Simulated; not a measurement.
`B[SiH2]CBr` + `[CH3][SbH2]` → `B[SiH2][SbH][CH3]` + `CBr`  (formal exchange of groups at the Si–C bond)

Gas-phase electronic energies from the program, PBE0-D4/def2-TZVP geometries. CCSD(T)/CBS is the MP2 limit (def2-TZVPP, def2-QZVPP) plus CCSD(T) − MP2 in def2-TZVPP, frozen cores. DFT in def2-TZVPP. B3LYP here is the variant with VWN-RPA as its local correlation; programs differ in this. def2 core potentials past Kr. For Br, Sb outer-core shells are correlated without core-valence functions, which leaves a few kJ/mol of doubt a bond. Scalar relativity is left out up to krypton. Each species was taken in one conformer, which may not be the lowest. Close contacts that the SMILES don't draw, and that count in the energies: H···B 1.38 Å in `B[SiH2][SbH][CH3]`.

`B[SiH2]CBr`:

Cartesian coordinates in Å:
```
B -1.258 -1.416 -0.372
Si -0.081 0.193 -0.641
C 0.877 0.688 0.904
Br 1.986 2.250 0.558
H -1.354 -2.000 0.668
H -1.906 -1.823 -1.291
H 0.894 -0.093 -1.732
H -0.926 1.345 -1.065
H 0.218 0.955 1.729
H 1.551 -0.099 1.241
```

`[CH3][SbH2]`:

Z-matrix (Å, degrees):
```
C
Sb 1 2.162
H 1 1.088 2 111.0
H 1 1.090 2 108.7 3 120.8
H 1 1.090 2 108.7 3 -120.8
H 2 1.711 1 94.2 3 -45.5
H 2 1.711 1 94.2 3 46.1
```

`B[SiH2][SbH][CH3]`:

Z-matrix (Å, degrees):
```
B
Sb 1 2.594
Si 1 1.994 2 65.6
H 1 1.201 2 113.2 3 -107.9
H 1 1.382 2 44.9 3 177.6
H 1 1.200 2 114.7 3 107.0
C 2 2.160 1 91.9 3 93.3
H 3 1.482 1 121.7 2 104.7
H 3 1.483 1 121.3 2 -102.0
H 7 1.091 2 108.0 1 -140.6
H 7 1.089 2 109.6 1 100.1
H 7 1.089 2 110.0 1 -21.1
```

`CBr`:

Cartesian coordinates in Å:
```
C 0.051 0.174 0.041
Br -0.478 -1.636 -0.382
H -0.208 0.804 -0.805
H 1.123 0.178 0.214
H -0.487 0.481 0.933
```

```tsv
level	ΔE (kJ/mol)	difference from CCSD(T)/CBS
PBE-D4	-121.8	-30.5
r2SCAN-D4	-106.4	-15.1
PBE0-D4	-109.0	-17.7
B3LYP-D4	-83.6	7.7
ωB97X-V	-76.4	14.9
ωB97M-V	-84.3	7.0
B2PLYP	-81.2	10.1
PBE	-116.9	-25.6
r2SCAN	-105.4	-14.1
PBE0	-104.7	-13.4
B3LYP	-75.4	15.9
HF/def2-TZVPP	-5.9	85.4
MP2/def2-TZVPP	-99.4	-8.1
SCS-MP2/def2-TZVPP	-76.4	14.9
CCSD/def2-TZVPP	-68.5	22.8
CCSD(T)/def2-TZVPP	-82.0	9.3
HF/def2-QZVPP	-5.8	85.5
MP2/def2-QZVPP	-104.7	-13.4
SCS-MP2/def2-QZVPP	-80.8	10.5
HF/CBS(def2)	-5.8	85.5
MP2/CBS(def2)	-108.7	-17.4
CCSD/CBS(def2)	-77.8	13.5
CCSD(T)/CBS	-91.3	0
```

Largest T1 diagnostic among the species: 0.014.

The D4 term adds −8.1 kJ/mol with B3LYP and −4.3 kJ/mol with PBE0; it sums over pairs of atoms, weighted by their polarisabilities, and B3LYP, whose exchange is more repulsive, gets the larger term. From PBE to PBE0 (25 % exact exchange), in def2-TZVPP and without D4, ΔE moves by +12.1 kJ/mol.

CCSD(T)/CBS has its own doubt, a few kJ/mol and more with outer-core shells, so smaller differences from it don't rank the levels.

Wall-clock times of runs on species here (5 to 12 atoms): PBE-D4/def2-TZVPP single point (4 runs), 1.3 to 3 s each; B3LYP-D4/def2-TZVPP single point (4 runs), 2.2 to 6 s each; B97M-V/def2-TZVPP single point (3 runs), 3.4 to 11 s each; wB97M-V/def2-TZVPP single point (4 runs), 4.9 to 15 s each; PBE0-D4/def2-TZVP relaxation (4 runs), 7 to 33 s each; CCSD(T)/def2-TZVPP single point (4 runs), 6 s to 4.1 min each. They ran on 2 to 4 threads of Arm Neoverse V1 or Arm Neoverse V2 (where recorded). Some hosts were shared, so the times are rough. The program was a development build.
